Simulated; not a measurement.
All-electron atom: Nd V in [Xe] 4f2. All-electron calculation, Dirac Kohn-Sham, HCTH/407, spin-unpolarised, spherical densities, finite nucleus; open shells fill j = l - 1/2 first; Fermi nuclear charge, rms radius 4.9123 fm. Program: a radial shooting solver on a logarithmic mesh with Libxc functionals.

Normalised radial functions P(r) = r R(r) (large component), r in bohr:

r           4p3/2    5p3/2   4f5/2
0.004019   0.0187   0.0076  0.0000
0.005318   0.0310   0.0127  0.0000
0.007093   0.0515   0.0211  0.0000
0.009385   0.0829   0.0339  0.0000
0.01252    0.1321   0.0540  0.0001
0.0167     0.2034   0.0831  0.0001
0.02209    0.2964   0.1211  0.0004
0.02946    0.4099   0.1673  0.0011
0.03898    0.5145   0.2096  0.0030
0.05199    0.5654   0.2294  0.0078
0.06935    0.4821   0.1936  0.0195
0.09176    0.2071   0.0790  0.0451
0.1224    -0.2563  -0.1115  0.0992
0.1619    -0.6998  -0.2877  0.1968
0.216     -0.8089  -0.3139  0.3602
0.288     -0.3105  -0.0806  0.5861
0.3811     0.5889   0.2925  0.8269
0.5083     1.3311   0.4982  1.0173
0.6726     1.3866   0.2585  1.0628
0.8971     0.8870  -0.3313  0.9402
1.187      0.3664  -0.8251  0.7112
1.583      0.0884  -0.9140  0.4466
2.111      0.0113  -0.6148  0.2213
2.794      0.0007  -0.2688  0.0842
3.726      0.0000  -0.0673  0.0209
4.93       0.0000  -0.0088  0.0030
6.576      0.0000  -0.0004  0.0002

4p3/2: eigenvalue -272.24 eV, 2 radial nodes at r = 0.105, 0.319 bohr, <r> = 0.647 bohr, 90 % of the charge inside 0.939 bohr. 5p3/2: eigenvalue -61.871 eV, 3 radial nodes at r = 0.104, 0.307, 0.771 bohr, <r> = 1.59 bohr, 90 % of the charge inside 2.29 bohr. 4f5/2: eigenvalue -51.193 eV, 0 radial nodes, <r> = 0.888 bohr, 90 % of the charge inside 1.47 bohr.

The run behind this took 0.16 s on one thread (processor not recorded).
